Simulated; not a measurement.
Start from `[SiH3]C[Se][SiH3]` and change one atom or group to get `C[Se][SiH3]`.

PBE0-D4/def2-TZVP geometries, multiplicity 1. Each molecule was computed in one conformer, which needn't be the lowest.

Scalar relativity is left out up to krypton.

| property | `[SiH3]C[Se][SiH3]` |
| --- | --- |
| HOMO–LUMO gap (ωB97M-V/def2-TZVPP) / eV | 10.07 |
| HOMO energy (B3LYP/def2-TZVPP) / eV | -6.40 |
| HOMO–LUMO gap (PBE0/def2-TZVPP) / eV | 6.20 |
| HOMO energy (PBE/def2-TZVPP) / eV | -5.53 |
| size of the dipole moment (PBE/def2-TZVPP) / D | 1.02 |
| HOMO energy (ωB97M-V/def2-TZVPP) / eV | -8.76 |

Problem. Give the same properties after the change, and the shifts. (Best estimate.)

Solution. The program gave:
```tsv
property	`C[Se][SiH3]`	shift
HOMO–LUMO gap (ωB97M-V/def2-TZVPP) / eV	10.37	0.30
HOMO energy (B3LYP/def2-TZVPP) / eV	-6.38	0.02
HOMO–LUMO gap (PBE0/def2-TZVPP) / eV	6.48	0.28
HOMO energy (PBE/def2-TZVPP) / eV	-5.49	0.04
size of the dipole moment (PBE/def2-TZVPP) / D	1.31	0.29
HOMO energy (ωB97M-V/def2-TZVPP) / eV	-8.77	-0.01
```

Dipoles are sizes alone; their direction can turn.

B3LYP here is the variant with VWN-RPA as its local correlation; programs differ in this.

Spin–orbit coupling is left out; it splits and shifts lone-pair levels of the heavy atoms by tenths of an eV.

Positive LUMOs are unbound, so they and the gaps depend on the basis.

Wall-clock times of runs on species here (9 to 12 atoms): PBE0-D4/def2-TZVPP single point (2 runs), 4.4 to 7 s each on 2 to 4 threads; PBE0-D4/def2-TZVP vibrational analysis, 4 min on 2 threads. The processor was AMD EPYC 7B13 (where recorded). Some hosts were shared with other jobs. The program was a development build.
